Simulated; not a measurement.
Consider the ligand exchange at the Al–C bond: `[OH][AlH][CH2][SeH]` + `OCF` → `[OH][AlH][O]CF` + `C[SeH]`.

Calculated with an electronic-structure code (gas phase, PBE0-D4/def2-TZVP geometries, no zero-point term in ΔE). CCSD(T)/CBS adds triple-zeta CCSD(T) − MP2 to the extrapolated MP2 energy (def2 sets, frozen cores). Functionals use def2-TZVPP. For Se outer-core shells are correlated without core-valence functions, which leaves a few kJ/mol of doubt a bond. Scalar relativity is left out up to krypton. One conformer a species, not always the lowest. Close contacts that the SMILES don't draw, and that count in the energies: Se···Al 2.72 Å in `[OH][AlH][CH2][SeH]`.

CCSD(T)/CBS gives -127.7 kJ/mol.

Q: Another level gave -133.2 kJ/mol. Which?
A. r2SCAN/def2-TZVPP
B. PBE0-D4/def2-TZVPP
C. ωB97X-V/def2-TZVPP
D. PBE-D4/def2-TZVPP

A: C. ωB97X-V -133.2, r2SCAN -127.5, PBE0-D4 -119.9, PBE-D4 -115.8 kJ/mol.

Q: What do rigid-rotor, harmonic-oscillator terms from PBE0-D4/def2-TZVP frequencies (298.15 K, 1 bar) make of the CCSD(T)/CBS value? (Estimate.)

A: The calculation gave: ΔZPE = +1.0 kJ/mol, ΔH = -126.2 kJ/mol, ΔS = 10 J/(mol·K), ΔG = -129.1 kJ/mol. Modes under 50 cm⁻¹ make the entropy rough.

Largest T1 diagnostic among the species: 0.013.

The D4 term adds +3.5 kJ/mol with B3LYP and +1.8 kJ/mol with PBE0; it sums over pairs of atoms, weighted by their polarisabilities, and B3LYP, whose exchange is more repulsive, gets the larger term. From PBE to PBE0 (25 % exact exchange), in def2-TZVPP and without D4, ΔE moves by −3.8 kJ/mol.

B3LYP here is the variant with VWN-RPA as its local correlation; programs differ in this.

CCSD(T)/CBS has its own doubt, a few kJ/mol and more with outer-core shells, so smaller differences from it don't rank the levels.

Wall-clock times of runs on species here (6 to 9 atoms): PBE-D4/def2-TZVPP single point (4 runs), 0.85 to 2.9 s each; wB97X-V/def2-TZVPP single point (4 runs), 2.6 to 9.5 s each; PBE0-D4/def2-TZVP relaxation (4 runs), 6.5 to 45 s each; PBE0-D4/def2-TZVP vibrational analysis (4 runs), 24 s to 2.4 min each. They ran on 2 to 4 threads of Arm Neoverse V1 or Arm Neoverse V2 (where recorded). Some hosts were shared, so the times are rough. The program was a development build.
